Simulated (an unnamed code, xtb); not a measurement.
## Isomers of C4H7BF2O in order of energy

9 gas-phase structures of C4H7BF2O, from a drawn sample of its isomers (lower ones may exist). Each was relaxed with GFN2-xTB; where two conformers were screened, the lower at r2SCAN-D4/def2-SVP is listed:

A. `C[C@@H](B(F)F)[C@H]1CO1`, a singlet
B. `COC1(B(F)F)CC1`, a singlet
C. `C=C(CB(F)F)OC`, a singlet
D. `O[C@H]1C[C@@H](B(F)F)C1`, a singlet
E. `C=C(C)B(F)OCF`, a singlet
F. `C[C@@]1(B(F)F)C[C@H]1O`, a singlet
G. `C[C@@H]1CO[C@H]1B(F)F`, a singlet
H. `C=C(C)OCB(F)F`, a singlet
I. `FB(F)[C@@H]1CCOC1`, a singlet

Task: Which do you expect lowest at r2SCAN-D4/def2-SVP, and how would the others follow?

Result: Calculated order at r2SCAN-D4/def2-SVP: I (0.000), F (0.358), C (0.459), D (0.510), H (0.517), E (0.706), A (0.816), B (0.877), G (0.906) eV. Less than 1 kcal/mol parts D and H; B and G, so the order within those pairs means little.

Energies above the lowest of each column, in eV; the last columns are at PBE0-D3(BJ)/def2-SVP geometries and were run for some of them only (a dash: not run or not comparable):

```csv
structure,GFN2-xTB,HF/STO-3G,r2SCAN-D4/def2-SVP,PBE0-D3(BJ)/def2-SVP,CCSD(T)/def2-SVP + ΔMP2/def2-TZVPP
I,0.000,0.000,0.000,0.000,0.000
F,0.626,1.809,0.358,0.386,0.434
C,0.765,1.799,0.459,0.525,–
D,0.429,1.154,0.510,0.421,0.381
H,0.886,1.814,0.517,0.629,–
E,0.963,1.941,0.706,0.803,–
A,0.792,1.617,0.816,–,–
B,0.848,1.806,0.877,–,–
G,0.756,0.963,0.906,–,–
```

Every level run on I puts it lowest or level with the lowest. CCSD(T)/def2-SVP + ΔMP2/def2-TZVPP orders those it was run on as I (0.000), D (0.381), F (0.434) eV. Flexible structures stand in one conformer each, not always the lowest. Frequencies (GFN2-xTB) were run for D, F, I alone. ΔMP2 is the change of the MP2 energy from the smaller to the larger basis.

Over these structures GFN2-xTB departs from r2SCAN-D4/def2-SVP by 0.176 eV on average once a common shift is removed. The r2SCAN-D4/def2-SVP energy: about 3.3 s on a shared host (unnamed code).

Hardware used for the timed runs behind this: 4 threads of Arm Neoverse N1. The machines were shared with other jobs. The unnamed code was a development build.
